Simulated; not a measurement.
Results of a calculation; reference values are marked as such.
Es1.25+, configuration [Rn] 5f11 7s0.75 (fractional occupations, a model configuration).

Level of theory: non-relativistic Kohn-Sham, PBE, spin-unpolarised, spherical densities, point nucleus; relativity is left out, which matters for an element this heavy (a radial shooting solver on a logarithmic mesh with Libxc functionals).

Energy parts (hartree):
total: -30549.4478
kinetic: 30543.7288
electron-nucleus: -72472.9137
Hartree: 11871.1083
exchange-correlation: -491.3711

Orbitals (lengths in bohr, moments of r in powers of bohr; r(90%) holds 90 % of the orbital's charge):
orbital  occ.  eigenvalue (hartree)  r(90%)       <r^4>
1s          2             -4299.386  0.0271   2.438e-07
2s          2             -756.9443  0.0975  0.00003768
2p          6             -734.2096  0.0865  0.00002325
3s          2             -195.3902   0.229    0.001184
3p          6             -184.0845   0.222    0.001019
3d         10             -162.9594   0.198   0.0006400
4s          2             -51.19903   0.472     0.02166
4p          6             -45.83976   0.474     0.02192
4d         10             -35.80925   0.476     0.02188
4f         14             -21.79739   0.467     0.02007
5s          2             -11.29283   0.946      0.3552
5p          6              -9.11953   0.988      0.4202
5d         10              -5.26653    1.10      0.6480
5f         11              -0.75724    1.67       3.767
6s          2              -1.69266    2.20       10.26
6p          6              -1.10897    2.53       17.93
7s       0.75              -0.33181    5.91       520.4

The highest occupied level is 7s at -9.029 eV. The density falls to 0.001 e/bohr^3 at r = 4.35 bohr. Summed over all electrons, <r^2> = 69.80 bohr^2, which gives a Langevin (diamagnetic) susceptibility term of -55.3 x 10^-6 cm^3/mol. Virial ratio -V/T = 2.00019. The electron density at the nucleus is 7.021e+05 e/bohr^3.

Cost: the run behind this took 0.2 s (wall time) on one thread (processor not recorded).
